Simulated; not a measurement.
Reactions of C₂H₆O₂Si (`O=COC[SiH3]`).

Calculated with an electronic-structure code (gas phase, PBE0-D4/def2-TZVP geometries, no zero-point term in ΔE). CBS: MP2 limit from def2 TZ/QZ plus the TZ coupled-cluster correction, frozen cores. This one scheme is used for every species. def2 core potentials past Kr. For I, Sc outer-core shells are correlated without core-valence functions, which leaves a few kJ/mol of doubt a bond. Scalar relativity is left out up to krypton. Each species was taken in one conformer, which may not be the lowest.

(1) Order these by ΔE at CCSD(T)/CBS, lowest first. (Best estimate.)
A. `O=COC[SiH3]` + `[OH][AlH2]` → `[AlH2][O]C[SiH3]` + `O=CO`
B. `O=COC[SiH3]` + H₂S → `[SiH3]S` + `COC=O`
C. `O=COC[SiH3]` + `N[SiH](O)Cl` → `N[SiH](Cl)O[SiH3]` + `COC=O`
D. `O=COC[SiH3]` + `[OH][Sc]([F])[F]` → `[F][Sc]([F])[O][SiH3]` + `COC=O`
E. `O=COC[SiH3]` + HI → `O=COCI` + SiH₄
F. `O=COC[SiH3]` + `CSBO` → `CSBO[SiH3]` + `COC=O`
G. `O=COC[SiH3]` + propene → `C/C=C\C[SiH3]` + `O=CO`

Largest T1 diagnostic: 0.017, for `[OH][Sc]([F])[F]`.

## Answers

(1) D (-31.5 kcal/mol), C (-29.5 kcal/mol), F (-26.2 kcal/mol), B (-17.8 kcal/mol), G (-15.3 kcal/mol), A (+4.1 kcal/mol), E (+6.3 kcal/mol).

Wall-clock times of runs on species here: PBE0-D4/def2-TZVP vibrational analysis (16 runs), 2.9 s to 3.6 min each. They ran on 2 to 4 threads of various AMD EPYC and Arm Neoverse processors (where recorded), plus one NVIDIA H100 GPU for one of the runs. Some shared hosts and GPUs; development build.
